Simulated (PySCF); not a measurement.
The same groups moved round the core (n-butane trifluoromethyl+silyl). Gas-phase values, no solvent. One relaxed conformer stands for each flexible species; it need not be the lowest. Strings in code marks are SMILES.

The HOMO from two functionals at the same geometries (B3LYP-D3(BJ)/def2-SVP), both in PySCF: PBE-D3(BJ)/def2-TZVP and M06-2X/def2-TZVP. 

| species | M06-2X/def2-TZVP (eV) |
|---|---|
| `C[C@@H](CC[SiH3])C(F)(F)F` (C–C–C–C torsion -64°, C–C–C–Si torsion -177°) | -9.95 |
| `C[C@H]([C@@H](C)[SiH3])C(F)(F)F` (C–C–C–Si torsion 71°) | -9.65 |
| `CC[C@@](C)([SiH3])C(F)(F)F` (C–C–C–Si torsion 56°) | -9.81 |
| `FC(F)(CCCC[SiH3])F` | -9.86 |

Problem. What does PBE-D3(BJ)/def2-TZVP give for each?

Solution. 
- `C[C@@H](CC[SiH3])C(F)(F)F` (C–C–C–C torsion -64°, C–C–C–Si torsion -177°): -7.50
- `C[C@H]([C@@H](C)[SiH3])C(F)(F)F` (C–C–C–Si torsion 71°): -7.23
- `CC[C@@](C)([SiH3])C(F)(F)F` (C–C–C–Si torsion 56°): -7.38
- `FC(F)(CCCC[SiH3])F`: -7.44
Over these rows, drawn at random from the members with no instability flagged (it was tested for open shells, ions and some series alone), PBE minus M06-2X: mean +2.43 eV, from +2.42 eV to +2.45 eV.
